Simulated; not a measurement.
The numbers below are computed, except where a source is named.
Species: neutral xenon. Configuration: [Kr] 4d9 5s2 5p6 4f1 (not the ground configuration). Level of theory: scalar-relativistic Kohn-Sham, SOGGA, spin-polarised, spherical densities, finite nucleus; open shells are filled with parallel spins first (spin-orbit coupling, left out, can overturn this in heavy ions); Fermi nuclear charge, rms radius 4.7859 fm (a radial shooting solver on a logarithmic mesh with Libxc functionals).

Normalised radial functions P(r) = r R(r), r in bohr:

r	5s down
0.006242	0.1060
0.007444	0.1152
0.008876	0.1230
0.0105	0.1281
0.01252	0.1298
0.01493	0.1261
0.01766	0.1159
0.02106	0.0967
0.02511	0.0673
0.02971	0.0291
0.03542	-0.0205
0.04224	-0.0770
0.04997	-0.1315
0.05958	-0.1801
0.07105	-0.2081
0.08405	-0.2034
0.1002	-0.1560
0.1195	-0.0631
0.1414	0.0573
0.1686	0.1898
0.201	0.2874
0.2378	0.3074
0.2835	0.2237
0.3381	0.0386
0.4	-0.1863
0.4769	-0.3888
0.5687	-0.4667
0.6727	-0.3714
0.8022	-0.1040
0.9566	0.2570
1.132	0.5848
1.349	0.8156
1.609	0.8829
1.903	0.8023
2.27	0.6197
2.706	0.4084
3.201	0.2349
3.818	0.1109
4.552	0.0432
5.385	0.0142
6.421	0.0034
7.657	0.0006
9.058	0.0001
10.8	0.0000
12.88	0.0000
15.24	0.0000
18.17	0.0000
21.66	0.0000
25.63	0.0000
30.56	0.0000
36.44	0.0000
43.1	0.0000
51.4	0.0000

5s down: eigenvalue -29.281 eV, 4 radial nodes at r = 0.0331, 0.131, 0.348, 0.846 bohr, <r> = 1.78 bohr, 90 % of the charge inside 2.57 bohr.

Time and hardware: the run behind this needed 0.63 s of wall time on one thread (processor not recorded).
